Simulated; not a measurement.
Effect of the nuclear size on neutral moscovium, [Rn] 5f14 6d10 7s2 7p3. Calculated with a radial shooting solver on a logarithmic mesh with Libxc functionals: Dirac Kohn-Sham, LDA (Slater exchange, Perdew-Wang correlation), spin-unpolarised, spherical densities, finite nucleus; open shells fill j = l - 1/2 first; Fermi nuclear charge, rms radius 6.1 fm. The rms radius is varied about that value; shifts are against it.

rms radius (fm)  total energy shift (eV)  density at nucleus (e/bohr^3)  1s1/2 shift (meV)  2s1/2 shift (meV)  6s1/2 shift (meV)  6p1/2 shift (meV)  7s1/2 shift (meV)  7p1/2 shift (meV)  7p3/2 shift (meV)
5.1759                             -1050                      5.407e+07            -367000             -81400               -438              -67.7              -58.5              -2.30               3.86
5.7374                              -415                      4.879e+07            -145000             -32100               -173              -26.8              -23.1             -0.914               1.53
6.1036                                 0                      4.587e+07              0.000              0.000              0.000              0.000              0.000              0.000              0.000
6.6468                               616                      4.213e+07             215000              47600                256               40.0               34.1               1.37              -2.28
6.714                                692                      4.171e+07             242000              53500                287               44.9               38.3               1.54              -2.56

Slopes of the eigenvalues against <r^2> in GHz/fm^2, as finite differences over the two radii next to the reference (eigenvalue slopes, not the field-shift constants of lines): 1s1/2 7740000, 2s1/2 1710000, 6s1/2 9200, 6p1/2 1430, 7s1/2 1230, 7p1/2 49.0, 7p3/2 -81.7.

Cost: 5 timed runs behind this took 0.22 s of wall time each, on one thread (processor not recorded).
